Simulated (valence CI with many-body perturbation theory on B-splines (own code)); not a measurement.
Results of a calculation; reference values are marked as such.
## Sensitivity of CI+MBPT for Es LIX

Method: configuration interaction combined with many-body perturbation theory (CI+MBPT): five valence electrons over a frozen Dirac-Fock core [Kr], radial functions for each j: 6 s, 6 p, 5 d, 5 f, 1 g, with the one-electron correlation potential Σ1, the two-electron term Σ2, the three-electron term Σ3, Breit, model QED; selected CI, second order for the rest, scaled by the run's own slope (own B-spline code, finite nucleus).

No measured spectrum was set against this ion. As an estimate, large intervals hold to a few tenths of a per cent, small ones and those within an open d or f shell to about a per cent. Only levels of the ground parity were solved; by the run's estimate the other parity begins above the list, which can be wrong where configurations are misplaced.

The reference run has the lowest level (4d3/2^4 4d5/2) J=5/2 and an ionisation energy of 3696.32 eV. Its largest variational space holds 9999 state functions.

Levels are named by their leading jj configuration (3d3/2^4 stands for four electrons in 3d with j = 3/2), which in mixed levels can hold well under half, so a name can repeat and another be missing. Letters in brackets count levels of one name in rising energy.

Changed runs:
A. lowest core n in screening and Σ2 2 → 4; highest l in the core sums 6 → 5
B. factor on the speed of light 1 → 10; QED terms on → off
C. selection threshold (hartree) 2e-08 → 1e-06
D. scale of Σ2 1 → -1 (bad on purpose)

Excitation energies of the reference run in cm⁻¹, and shifts in cm⁻¹:

| Level | Reference | A | C | D |
| --- | --- | --- | --- | --- |
| (4d3/2^3 4d5/2^2) J=5/2 [a] | 610886 | -450 | -2.9 | -6057 |
| (4d3/2^3 4d5/2^2) J=7/2 [a] | 664335 | -39 | -1.8 | -1253 |
| (4d3/2^3 4d5/2^2) J=3/2 [a] | 673153 | -124 | -2.3 | -4651 |
| (4d3/2^3 4d5/2^2) J=11/2 | 675279 | -11 | -2.7 | +3170 |
| (4d3/2^3 4d5/2^2) J=9/2 | 699594 | +251 | -4.3 | +2642 |
| (4d3/2^3 4d5/2^2) J=5/2 [b] | 718225 | +275 | -3.0 | +207 |
| (4d3/2^3 4d5/2^2) J=7/2 [b] | 736590 | +477 | -2.2 | +3051 |
| (4d3/2^3 4d5/2^2) J=1/2 | 740624 | +397 | +0.3 | -751 |
| (4d3/2^3 4d5/2^2) J=3/2 [b] | 826619 | +610 | -2.0 | -3342 |
| (4d3/2^2 4d5/2^3) J=5/2 [a] | 1268360 | -732 | -2.3 | -11295 |
| (4d3/2^2 4d5/2^3) J=7/2 [a] | 1312780 | -316 | -2.4 | -5899 |
| (4d3/2^2 4d5/2^3) J=11/2 | 1318860 | -330 | +3.9 | -1590 |
| Ionisation energy (eV) | 3696.32 | -0.36 | +0.00019 | -7.72 |

Run B ends with another lowest level, (4d3/2^2 4d5/2^3) J=5/2, and an ionisation energy of 3718.53 eV.

Timing: 5 timed runs behind this needed 35 to 66 s of wall time each (median 53 s), on one thread of Arm Neoverse V1. The hosts were shared with other jobs.
